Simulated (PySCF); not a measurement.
C₇H₈FO (doublet state).
Z-matrix (Å and degrees, GFN2-xTB geometry), rows numbered from 1:
```
C 
C   1  1.3314
C   2  1.4502  1  126.18
C   3  1.4479  2  123.19  1    27.11
C   4  1.3325  3  125.93  2    23.45
C   3  1.3725  2  119.25  1  -153.46
O   6  1.3337  3  121.61  2     0.66
C   7  1.3191  6  124.07  3  -170.54
F   8  1.3566  7  117.47  6   -17.51
H   1  1.0761  2  122.31  3     0.38
H   1  1.0766  2  121.11  3   178.62
H   2  1.0832  1  119.15  3  -176.01
H   4  1.0833  3  115.05  2  -160.16
H   5  1.0760  4  121.19  3   178.53
H   5  1.0756  4  122.14  3     0.33
H   6  1.0836  3  121.00  2  -179.57
H   8  1.0778  7  116.37  6  -157.41
```

The hyperfine couplings belong to this conformer and change with its torsions.

As a line formula: `C=CC(C=C)=CO[CH]F` [radical].

Computed with UKS B3LYP, pcH-1 on C F H O, non-relativistic, mean-field spin-orbit, GIAO in PySCF. Geometry: GFN2-xTB, one conformer, isolated molecule. The geometry wasn't refined by DFT: couplings that depend on bond lengths, twists or pyramidal angles can differ widely from those at the functional's own minimum. The frame is twisted about the C2–C3 bond at this geometry (dihedral H12–C2–C3–C6 = 23°); couplings at other torsion angles weren't computed. Stability of the SCF solution: not tested.

**Question.** Break the g tensor into its mass correction, gauge correction and orbital-Zeeman/spin–orbit terms.

**Answer.** 
```json
{"Δg (ppm)": "relativistic mass correction", "1": "-222", "2": "-222", "3": "-222"}
{"Δg (ppm)": "gauge correction", "1": "-6", "2": "32", "3": "37"}
{"Δg (ppm)": "orbital Zeeman/spin–orbit", "1": "-64", "2": "1432", "3": "2301"}
{"Δg (ppm)": "total", "1": "-292", "2": "1241", "3": "2115"}
```

So g = 2.00203, 2.00356, 2.00443 and g_iso = 2.00334; the tensor is rhombic: the two nearest values differ by 36 % of g3 − g1. Axes: g2 points within 6° of the C6–H16 bond.

**Question.** What effective moment and Curie constant follow for a powder?

**Answer.** With the mean of g² = 4.0134 and S(S+1) = 0.75: μ_eff = √(⟨g²⟩S(S+1)) = 1.735 μB and χT = 0.12505·⟨g²⟩·S(S+1) = 0.376 cm³ K/mol (cgs; spin-Hamiltonian part alone).

**Question.** What are the electron Larmor frequencies g μB B/h along the three axes at 350 mT?

**Answer.** 9.8073, 9.8148, 9.8191 GHz for g1, g2 and g3, a range of 11.8 MHz.

**Question.** In a frozen sample, at which fields do the three g values resonate at 9.5, 34, 94 and 263 GHz (hyperfine left aside), and which band first spreads them over more than twice a line width of 0.5 mT?

**Answer.** 
| band | GHz | B(g3) mT | B(g2) mT | B(g1) mT | spread mT |
| --- | --- | --- | --- | --- | --- |
| X | 9.5 | 338.63 | 338.77 | 339.03 | 0.41 |
| Q | 34.0 | 1211.92 | 1212.45 | 1213.38 | 1.46 |
| W | 94.0 | 3350.61 | 3352.08 | 3354.64 | 4.03 |
| J | 263.0 | 9374.59 | 9378.68 | 9385.86 | 11.27 |

The spread grows in proportion to the frequency. Q band is the first where it exceeds 1.0 mT.

Largest spin populations (Mulliken): C8 (+0.79), C3 (+0.15), C6 (-0.11) and C5 (+0.09). The angles at C8 add up to 347.6°, so it is slightly pyramidal.

The HOMO–LUMO gaps are 3.95 eV among the α and 4.18 eV among the β orbitals.

On one thread of an Arm Neoverse V2, no GPU, shared host with 96 logical CPUs at a one-minute load of 33, this took 86 s of wall time (grids of density and orbitals included) and 0.96 GiB of memory at its peak.
